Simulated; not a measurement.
Computed with an electronic-structure code on PBE0-D4/def2-TZVP structures; ΔE is electronic, products minus reactants. CBS: MP2 limit from def2 TZ/QZ plus the TZ coupled-cluster correction, frozen cores. Functionals use def2-TZVPP. For Se outer-core shells are correlated without core-valence functions, which leaves a few kJ/mol of doubt a bond. Scalar relativity is left out up to krypton. One conformer a species, not always the lowest.

Reaction (redistribution): `[CH3][AlH][Se]C` + `[SiH3][SiH2][SeH]` → `C[Se][SiH3]` + `[CH3][AlH][SiH2][SeH]`

Q: Is it downhill or uphill in electronic energy at CCSD(T)/CBS, and by how much? (Estimate.)

A: the program gave: Uphill: ΔE = +62.1 kJ/mol.

Q: What do these levels give: r2SCANh, BHLYP, CAM-B3LYP, CCSD(T)/def2-SVP, SCS-MP2/def2-QZVPP, MP2/CBS(def2)? (Estimate.)

A: the program gave: r2SCANh 63.8, BHLYP 61.5, CAM-B3LYP 61.6, CCSD(T)/def2-SVP 66.1, SCS-MP2/def2-QZVPP 61.7, MP2/CBS(def2) 63.3 kJ/mol.

Largest T1 diagnostic among the species: 0.011.

At CCSD(T), def2-SVP lies +3.9 kJ/mol from the extrapolated value and def2-TZVPP +0.5 kJ/mol. Leaving LDA and LC-ωPBE aside and taking each functional with its dispersion term where it has one, the values, not all of them listed here, spread over 4.8 kJ/mol, from revPBE-D4 to B97M-V. LDA lies +4.1 kJ/mol from PBE without D4.

Wall-clock times of runs on species here (9 to 11 atoms): revPBE-D4/def2-TZVPP single point (4 runs), 2 to 4.4 s each; PBE0-D4/def2-TZVP vibrational analysis (4 runs), 2.5 to 4 min each. They ran on 2 to 4 threads of Arm Neoverse V1 (where recorded). Some hosts were shared, so the times are rough. The program was a development build.
